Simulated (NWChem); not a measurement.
```csv
,SMILES,formula,geometry optimised at
A,c1coc(=N)o1,C3H3NO2,B3LYP/6-31G* (spherical d)
B,FBOC(=O)C,C2H4BFO2,B3LYP/6-31G* (spherical d)
C,C(C)(B(O)F)=O,C2H4BFO2,B3LYP/6-31G* (spherical d)
D,CB(F)C(=O)O,C2H4BFO2,B3LYP/6-31G* (spherical d)
```

Rank by dipole moment, lowest first, as NWChem gives it at r2SCAN/def2-TZVP. Flexible species stand in one conformer each, which need not be the lowest.

D (1.21 D), C (1.62 D), B (2.85 D), A (3.71 D)
